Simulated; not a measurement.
Spin states of VH, started linear. Each multiplicity (3, 7) was relaxed separately, from its own PBE0/def2-TZVP geometry; that of the triplet:

```xyz
2

V     -0.0433     0.0115    -0.8388
H      0.0433    -0.0115     0.8388
```

Charge 0. Energies are electronic, without zero-point terms. Runs at multiplicity 1, 5 are not shown (unconverged, doubtful or too high), so this orders the listed states alone. The multiplicity alone is fixed; the spatial state is the one that the search reached.

Results with frozen-core CCSD(T)/def2-TZVP (unrestricted):

```csv
state,ΔE (kcal/mol),<S²> of the reference,point group,bonding,Hessian
triplet,0.0,3.01,C∞v,same bonds,minimum
septet,45.7,12.00,C∞v,separated V + H (closest contact V···H 5.5 Å),shallow minimum of a very loose contact (lowest mode 34 cm⁻¹)
```

- triplet: Bond lengths (Å): V1–H2 1.690.
- septet: Shortest distance (Å): V1···H2 5.48.

Frozen core orbitals: 5, fewer than the noble-gas cores hold.
triplet: <S²> of the reference determinant is 3.01 against 2.00 for a pure state, so the energy is that of a mixture of spin states.
triplet: The T1 diagnostic is 0.053, a warning sign for a single-reference method.
septet: Which piece holds the spin is not read from the run.
septet: Distances between the pieces and their soft modes are only loosely converged.
